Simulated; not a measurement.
Geometry optimisation, DFT PBEsol, scalar-relativistic, plane waves, PAW.

input.yaml

```yaml
crystal:
  lattice:
    - [10.04, 0.0, 0.0]
    - [-5.02, 8.694895, 0.0]
    - [0.0, 0.0, 13.0]
  atoms:
    - { symbol: B, position: [0.0, 0.0, 0.07692308] }
    - { symbol: "N", position: [0.16666667, 0.08333333, 0.07692308] }
    - { symbol: B, position: [0.0, 0.25, 0.07692308] }
    - { symbol: "N", position: [0.16666667, 0.33333334, 0.07692308] }
    - { symbol: B, position: [0.0, 0.5, 0.07692308] }
    - { symbol: "N", position: [0.16666667, 0.58333334, 0.07692308] }
    - { symbol: B, position: [0.0, 0.75, 0.07692308] }
    - { symbol: "N", position: [0.16666667, 0.83333334, 0.07692308] }
    - { symbol: B, position: [0.25, 0.0, 0.07692308] }
    - { symbol: "N", position: [0.41666667, 0.08333333, 0.07692308] }
    - { symbol: B, position: [0.25, 0.25, 0.07692308] }
    - { symbol: "N", position: [0.41666667, 0.33333334, 0.07692308] }
    - { symbol: B, position: [0.25, 0.5, 0.07692308] }
    - { symbol: "N", position: [0.41666667, 0.58333334, 0.07692308] }
    - { symbol: B, position: [0.25, 0.75, 0.07692308] }
    - { symbol: "N", position: [0.41666667, 0.83333334, 0.07692308] }
    - { symbol: B, position: [0.5, 0.0, 0.07692308] }
    - { symbol: "N", position: [0.66666667, 0.08333333, 0.07692308] }
    - { symbol: B, position: [0.5, 0.25, 0.07692308] }
    - { symbol: "N", position: [0.66666667, 0.33333334, 0.07692308] }
    - { symbol: B, position: [0.5, 0.5, 0.07692308] }
    - { symbol: "N", position: [0.66666667, 0.58333334, 0.07692308] }
    - { symbol: B, position: [0.5, 0.75, 0.07692308] }
    - { symbol: "N", position: [0.66666667, 0.83333334, 0.07692308] }
    - { symbol: B, position: [0.75, 0.0, 0.07692308] }
    - { symbol: "N", position: [0.91666667, 0.08333333, 0.07692308] }
    - { symbol: B, position: [0.75, 0.25, 0.07692308] }
    - { symbol: "N", position: [0.91666667, 0.33333334, 0.07692308] }
    - { symbol: B, position: [0.75, 0.5, 0.07692308] }
    - { symbol: "N", position: [0.91666667, 0.58333334, 0.07692308] }
    - { symbol: B, position: [0.75, 0.75, 0.07692308] }
    - { symbol: "N", position: [0.91666667, 0.83333334, 0.07692308] }
    - { symbol: Au, position: [0.63888889, -0.05555556, 0.23307692], spin: 1.0 }
magnetization:
  spin_polarized: true
basis:
  ecutwfc: 420.0
kpoints:
  mp_grid: { grid: [1, 1, 1] }
hamiltonian:
  xc: pbesol
scf:
  occupations: { method: fermi_dirac, width: 0.05 }
  lower_state_search: "off"
relax:
  f_tol: 0.03
  max_steps: 60
  adjacent_minimum: "off"
output:
  write_density: true
  write_potential: true
  elf: true
  volumetric_format: npy
```

Command:

```bash
$ dft run input.yaml --threads 4 --pin off --max-ram 10240MiB --backend cpu --events-out ev --progress --plain --runs-dir out
```

Q: Where does it end, and by what steps?

A: It converged. The force dipped under the threshold on the way, but the program's further checks kept it going. Limits of this set-up: coarse k mesh, slab without dipole correction. After 7 steps the energy has fallen by 0.487 eV; Au33 moved furthest, 1.00 Å.

```json
{"step": "0", "energy less start (eV)": "0.0000", "largest force component (eV/Å)": "2.293", "accepted": "yes"}
{"step": "1", "energy less start (eV)": "-0.3396", "largest force component (eV/Å)": "0.762", "accepted": "yes"}
{"step": "2", "energy less start (eV)": "-0.4282", "largest force component (eV/Å)": "0.175", "accepted": "yes"}
{"step": "3", "energy less start (eV)": "-0.4595", "largest force component (eV/Å)": "0.095", "accepted": "yes"}
{"step": "4", "energy less start (eV)": "-0.4780", "largest force component (eV/Å)": "0.046", "accepted": "yes"}
{"step": "5", "energy less start (eV)": "-0.4859", "largest force component (eV/Å)": "0.032", "accepted": "yes"}
{"step": "6", "energy less start (eV)": "-0.4870", "largest force component (eV/Å)": "0.025", "accepted": "yes"}
{"step": "7", "energy less start (eV)": "-0.4872", "largest force component (eV/Å)": "0.015", "accepted": "yes"}
```

```xyz
33
Lattice="10.0400 0.0000 0.0000 -5.0200 8.6949 0.0000 0.0000 0.0000 13.0000" Properties=species:S:1:pos:R:3
B -0.019 -0.014 0.991
N 1.233 0.711 0.968
B -1.277 2.165 0.991
N -0.023 2.886 0.968
B -2.534 4.334 0.975
N -1.279 5.058 0.972
B -3.789 6.507 0.975
N -2.534 7.232 0.972
B 2.485 -0.014 0.969
N 3.739 0.711 0.971
B 1.231 2.160 0.968
N 2.486 2.884 0.966
B -0.025 4.333 0.969
N 1.230 5.056 0.971
B -1.280 6.507 0.977
N -0.025 7.231 0.989
B 4.989 -0.015 0.996
N 6.241 0.716 1.023
B 3.740 2.160 0.970
N 4.994 2.886 0.972
B 2.486 4.333 0.970
N 3.741 5.056 0.972
B 1.227 6.502 0.996
N 2.486 7.220 1.023
B 7.506 -0.014 1.124
N 8.770 0.716 1.016
B 6.248 2.165 0.996
N 7.506 2.885 0.987
B 4.996 4.333 0.970
N 6.251 5.058 0.972
B 3.744 6.502 0.996
N 4.996 7.231 0.987
Au 7.474 -0.032 3.470
```

Whether the end is a true minimum wasn't checked by a vibrational analysis.

Time of the run: 45 s on 4 threads of AMD EPYC 7R13 Processor (Zen 3), with other jobs on the host, peak memory 1.3 GiB.
